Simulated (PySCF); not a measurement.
A species of formula C4H5ClOSi has this rotational fingerprint, computed with PBE0-D3(BJ)/def2-SVP geometry optimisation, gas phase in PySCF 2.14.0:

- Rotational constants: A = 3215, B = 1371, C = 978.5 MHz
- Dipole components: |μa| = 2.48 D, |μb| = 3.34 D, |μc| = 0.01 D
- Inertial defect: -9.28 u·Å²
- κ: -0.65

Question: Which candidate fits, each taken in the one conformer that was computed?
A. `[O:1]=[C:2]1[CH:3]=[CH:4][Si@@H:5]([Cl:6])[CH2:7]1` with O1–C2–C3–C4 -170°, C3–C4–Si5–Cl6 -124°, C4–Si5–C7–C2 11°, O1–C2–C7–Si5 166°
B. `O=C1[SiH2]CC=C1Cl`
C. `[CH2:1]=[C:2]([SiH3:3])[C:4]([Cl:5])=[C:6]=[O:7]` with C1–C2–C4–Cl5 -1°
D. `[Cl:1][Si@H:2]1[CH:3]=[CH:4][CH:5]=[CH:6][O:7]1` with Cl1–Si2–C3–C4 107°, C3–C4–C5–C6 4°, C5–C6–O7–Si2 -10°, Cl1–Si2–O7–C6 -106°

Answer: B. It is O=C1[SiH2]CC=C1Cl, an asymmetric top. The candidates at the same level (rigid rotor, commonest isotopes):

| SMILES | A (MHz) | B (MHz) | C (MHz) | μa (D) | μb (D) | μc (D) | Δ (u·Å²) | point group | rotor |
| --- | --- | --- | --- | --- | --- | --- | --- | --- | --- |
| O=C1[SiH2]CC=C1Cl | 3215 | 1371 | 978.5 | 2.48 | 3.34 | 0.01 | -9.28 | near Cs | asymmetric top |
| O=C1C=C[Si@@H](Cl)C1 | 4394 | 1061 | 940.8 | 1.12 | 1.17 | 0.67 | -54.03 | C1 | near-prolate asymmetric top |
| C=C([SiH3])C(Cl)=C=O | 2271 | 1381 | 867.5 | 0.72 | 0.66 | 0.00 | -5.90 | Cs | asymmetric top |
| Cl[Si@H]1C=CC=CO1 | 3485 | 1356 | 1157 | 2.02 | 0.62 | 0.19 | -81.01 | C1 | asymmetric top |

`Cl[Si@H]1C=CC=CO1` has C 18 % too high; `O=C1C=C[Si@@H](Cl)C1` has A 37 % too high; `C=C([SiH3])C(Cl)=C=O` has A 29 % too low. No structure here is proved a minimum.

Time and hardware: 4 timed runs behind this (PBE0-D3(BJ)/def2-SVP geometry optimisation; inputs of 12 atoms) needed 48 to 79 s of wall time each, on one thread of various Arm Neoverse processors. The hosts were shared with other jobs.
